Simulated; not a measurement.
The numbers below are computed, except where a source is named.
All-electron atom: U+ in [Rn] 5f3 7s2 (the NIST ground configuration).

Level of theory: Dirac Kohn-Sham, PBE, spin-unpolarised, spherical densities, point nucleus; open shells fill j = l - 1/2 first (a radial shooting solver on a logarithmic mesh with Libxc functionals).

Energy parts (hartree):
| part | energy |
|---|---|
| total | -28082.7269 |
| kinetic | 34467.7778 |
| electron-nucleus | -72521.8232 |
| Hartree | 10449.7934 |
| exchange-correlation | -478.4749 |

Orbitals (lengths in bohr, moments of r in powers of bohr; <r^-3> diverges for s and p1/2):
| orbital | occ. | eigenvalue (hartree) | <1/r> | <r> | <r^-3> |
|---|---|---|---|---|---|
| 1s1/2 | 2 | -4257.122 | 123.1 | 0.01364 | - |
| 2s1/2 | 2 | -795.2198 | 31.09 | 0.05649 | - |
| 2p1/2 | 2 | -766.5863 | 30.97 | 0.04576 | - |
| 2p3/2 | 4 | -625.8420 | 22.79 | 0.05599 | 35330 |
| 3s1/2 | 2 | -200.9089 | 11.30 | 0.1471 | - |
| 3p1/2 | 2 | -187.9447 | 11.19 | 0.1382 | - |
| 3p3/2 | 4 | -155.5140 | 9.030 | 0.1566 | 8762 |
| 3d3/2 | 4 | -135.0809 | 8.933 | 0.1351 | 1559 |
| 3d5/2 | 6 | -128.5058 | 8.498 | 0.1405 | 1200 |
| 4s1/2 | 2 | -51.37725 | 4.841 | 0.3199 | - |
| 4p1/2 | 2 | -45.54553 | 4.725 | 0.3183 | - |
| 4p3/2 | 4 | -37.09140 | 3.983 | 0.3548 | 2310 |
| 4d3/2 | 4 | -27.83227 | 3.802 | 0.3517 | 385.4 |
| 4d5/2 | 6 | -26.27855 | 3.649 | 0.3626 | 288.7 |
| 4f5/2 | 6 | -14.11356 | 3.382 | 0.3521 | 71.14 |
| 4f7/2 | 8 | -13.70888 | 3.325 | 0.3575 | 66.58 |
| 5s1/2 | 2 | -11.60447 | 2.145 | 0.6677 | - |
| 5p1/2 | 2 | -9.34610 | 2.031 | 0.6951 | - |
| 5p3/2 | 4 | -7.34963 | 1.756 | 0.7743 | 543.3 |
| 5d3/2 | 4 | -4.05466 | 1.532 | 0.8687 | 74.65 |
| 5d5/2 | 6 | -3.75911 | 1.475 | 0.8969 | 55.12 |
| 5f5/2 | 3 | -0.39754 | 0.9278 | 1.449 | 5.773 |
| 5f7/2 | 0 | -0.36666 | 0.9020 | 1.494 | 5.233 |
| 6s1/2 | 2 | -2.01595 | 0.9042 | 1.473 | - |
| 6p1/2 | 2 | -1.36428 | 0.8000 | 1.646 | - |
| 6p3/2 | 4 | -1.03562 | 0.6866 | 1.878 | 85.91 |
| 7s1/2 | 2 | -0.36352 | 0.3401 | 3.700 | - |

The highest occupied level is 7s1/2 at -9.892 eV. The configuration is held as typed, so some empty levels lie below it. Summed over all electrons, <r^2> = 83.93 bohr^2, which gives a Langevin (diamagnetic) susceptibility term of -66.5 x 10^-6 cm^3/mol.

Timing: the calculation behind this needed 0.31 s of wall time on one thread (processor not recorded).
